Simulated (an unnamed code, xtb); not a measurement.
**Ranking isomers of C3H10GeO**

5 gas-phase structures of C3H10GeO, from a drawn sample of its isomers (lower ones may exist). Each was relaxed with GFN2-xTB; where two conformers were screened, the lower at r2SCAN-D4/def2-SVP is listed:

A. `C[C@@H]([GeH3])CO`, a singlet
B. `OCC[CH2][GeH3]`, a singlet
C. `C[C@@H](O)[CH2][GeH3]`, a singlet
D. `CC[C@@H](O)[GeH3]`, a singlet
E. `C[C](C)(O)[GeH3]`, a singlet

Task: Estimate their order in r2SCAN-D4/def2-SVP energy at these geometries, lowest first.

Result: Calculated order at r2SCAN-D4/def2-SVP: C (0.000), E (0.062), A (0.171), D (0.193), B (0.197) eV. Less than 1 kcal/mol parts A and D; D and B, so the order within those pairs means little.

Energies above the lowest of each column, in eV; the last columns are at PBE-D3(BJ)/def2-SVP geometries:

| structure | GFN2-xTB | HF/STO-3G | r2SCAN-D4/def2-SVP | PBE-D3(BJ)/def2-SVP | CCSD(T)/def2-SVP + ΔMP2/def2-TZVPP |
| --- | --- | --- | --- | --- | --- |
| C | 0.000 | 0.000 | 0.000 | 0.000 | 0.000 |
| E | 0.107 | 0.244 | 0.062 | 0.088 | 0.114 |
| A | 0.128 | 0.158 | 0.171 | 0.149 | 0.164 |
| D | 0.182 | 0.204 | 0.193 | 0.194 | 0.273 |
| B | 0.228 | 0.104 | 0.197 | 0.213 | 0.202 |

Every level run on C puts it lowest or level with the lowest. CCSD(T)/def2-SVP + ΔMP2/def2-TZVPP orders those it was run on as C (0.000), E (0.114), A (0.164), B (0.202), D (0.273) eV. Less than 1 kcal/mol parts A and B, so the order within that pair means little. Flexible structures stand in one conformer each, not always the lowest. ΔMP2 is the change of the MP2 energy from the smaller to the larger basis.

Over these structures GFN2-xTB departs from r2SCAN-D4/def2-SVP by 0.027 eV on average once a common shift is removed. The r2SCAN-D4/def2-SVP energy: about 2.7 s on a shared host (unnamed code).

Hardware for the timed runs behind this: 2 threads of Intel Xeon Platinum 8259CL (Skylake/Cascade Lake). The machines were shared with other jobs. The unnamed code was a development build.
